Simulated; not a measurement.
Input:

Input:
```yaml
crystal:
  periodic: [false, false, false]
  atoms:
    - {symbol: O, position_ang: [0.84597041, -0.68243539, -0.03783429]}
    - {symbol: N, position_ang: [0.21645173, 0.40634314, -0.02885563]}
    - {symbol: O, position_ang: [-1.03536567, 0.32688515, 0.06308297]}
basis:
  gaussian:
    orbitals: aug-cc-pVDZ
total_charge: -1
magnetization: {spin_polarized: false}
correlation: {method: ccsd_t, electrons: outside_noble_gas}
```

Task: Which total energy does the run end on?

Result: -204.73148 Eh (CCSD(T)/aug-cc-pVDZ). The basis has 69 functions.

It need not be the lowest isomer of its formula. Whether it binds its extra electron was not tested at this geometry.
